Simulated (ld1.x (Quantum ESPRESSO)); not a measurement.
plutonium (Pu): what ld1.x (Quantum ESPRESSO) 7.5 does with a changed input

Command:

```bash
ld1.x < Pu.in > Pu.out
```

Input:

```
&input
   title='Pu', zed=94., rel=1, dft='PZ', iswitch=3,
   config='[Rn] 5f6 6d0 7s1.5 7p0',
   nld=4, rlderiv=4.20, eminld=-6.0, emaxld=5.0, deld=0.02
 /
 &inputp
   pseudotype=3, tm=.false., lloc=-1, rcloc=2.20,
   nlcc=.false.,
   file_pseudopw='Pu.UPF', file_wfcaegen='ae.wfc', file_wfcncgen='nc.wfc', file_beta='beta', file_chi='chi', file_wfcusgen='us.wfc'
 /
8
6S  1  0   2.00   0.00  1.85  2.25  0.0
7S  2  0   1.50   0.00  1.85  2.25  0.0
6P  2  1   6.00   0.00  2.30  3.10  0.0
7P  3  1   0.00   0.00  2.30  3.10  0.0
6D  3  2   0.00   0.00  2.85  3.85  0.0
6D  3  2   0.00   0.85  2.85  3.85  0.0
5F  4  3   6.00   0.00  1.15  1.40  0.0
5F  4  3   0.00   0.10  1.15  1.40  0.0
 &test
   configts(1)='5f6 6s2 6p6 6d0 7s1.5 7p0'
 /
```

This is an input that runs to its end, with one change: tm switched. The unchanged file is no sound one. An occupied level of the Bessel-basis test differs from the generator's by 1.01 Ry, so cutoffs and ghosts were not judged. Its overlap operator is not positive definite. The potential misses its own reference levels by up to 1.1 eV, so it is not fit for use.

Problem. How does the run end?

Solution. The program stops during the generation: "compute_phi: phi has nodes before r_c".

```

     ------------------------ End of All-electron run ------------------------

     --------------------- Generating US pseudopotential ---------------------

      Generating local potential from pseudized AE potential:
      Matching radius rcloc =   2.2000

      Local pseudo, rcloc= 2.185 Estimated cut-off energy=     5.18 Ry

      Wfc   6S  rcut= 1.834  Estimated cut-off energy=       39.15 Ry
     l=   0 Node at 0.43570286
      This function has    1 nodes for 0 < r <    1.834

 %%%%%%%%%%%%%%%%%%%%%%%%%%%%%%%%%%%%%%%%%%%%%%%%%%%%%%%%%%%%%%%%%%%%%%%%%%%%%%
     Error in routine compute_phi (1):
     phi has nodes before r_c
 %%%%%%%%%%%%%%%%%%%%%%%%%%%%%%%%%%%%%%%%%%%%%%%%%%%%%%%%%%%%%%%%%%%%%%%%%%%%%%

     stopping ...
```

Time and hardware: of two timed runs behind this (1 unconverged or failed), the shorter lasted 0.22 s of wall time and the longer 3.1 s, on one thread (processor not recorded).
